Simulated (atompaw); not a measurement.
## Before and after: PAW (atompaw) potential for Np

| Quantity | Value |
| --- | --- |
| Element | Np |
| Generator | atompaw 4.2.0.5 |
| Type | PAW |
| Functional | PBE |
| Relativity | scalar-relativistic |
| Frozen core | [Rn] |
| Valence charge | 7 |
| Reference configuration | 5f4 6d1 7s2 7p0 |
| Partial waves | 7s (bound): rc 3.00 bohr; 7s channel at 0.3 Ry: rc 3.00 bohr; 7p (bound, empty): rc 3.00 bohr; 7p channel at 0.5 Ry: rc 3.00 bohr; 6d (bound): rc 3.00 bohr; 6d channel at 0.35 Ry: rc 3.00 bohr; 5f (bound): rc 3.00 bohr; 5f channel at 2.5 Ry: rc 1.40 bohr |
| Local potential | bessel scheme, radius 2.10 bohr |
| Core correction | smooth core density matched at 2.10 bohr |
| Augmentation charge | gaussian compensation charge, radius 2.50 bohr; PAW radius 3.00 bohr; waves and projectors: custom polynom vanderbiltortho |

Change: all radii scaled by about 1.09 (s 3.28, p 3.28, d 3.28, f 3.28 bohr); local potential bessel scheme, radius 2.30 bohr; augmentation gaussian compensation charge, radius 2.74 bohr; PAW radius 3.28 bohr; waves and projectors: custom polynom vanderbiltortho; core correction smooth core density matched at 2.30 bohr.

Cutoffs: the cutoffs (Ry, on a coarse ladder) from which the occupation-weighted sum of valence levels, in a spherical-Bessel basis at the reference potential, stays within 10 and 1 mRy of its value at 400 Ry; they do not see the model core or the augmentation charge, which bear on the density cutoff.

Question: What does the change do?

Answer: The potential gets softer (12 Ry and 25 Ry → 10 Ry and 18 Ry); both files keep a bound ghost (p, s). A larger radius leaves more room for a smooth pseudo-wave, so fewer plane waves are needed.

```tsv
quantity	base	changed
cutoff, loose	12 Ry	10 Ry
cutoff, tight	25 Ry	18 Ry
loose cutoff by channel (10 mRy a level)	s 6 Ry, d 8 Ry, f 12 Ry	s 6 Ry, d 6 Ry, f 10 Ry
bound ghosts	s, p	s, p
lowest overlap eigenvalue by channel	s 0.36, p 0.78, d 0.95, f 1.00	s 0.19, p 0.71, d 0.94, f 1.00
```

 A true bound ghost makes a file unfit for plane-wave use even where its test errors are small: the radial tests pick states by their node count and pass the ghost by. The cutoffs see the waves, projectors and local potential, not the compensation charge or the core.

Timing: of two timed runs behind this, the shorter needed 15 s of wall time and the longer 16 s, on one thread (processor not recorded).
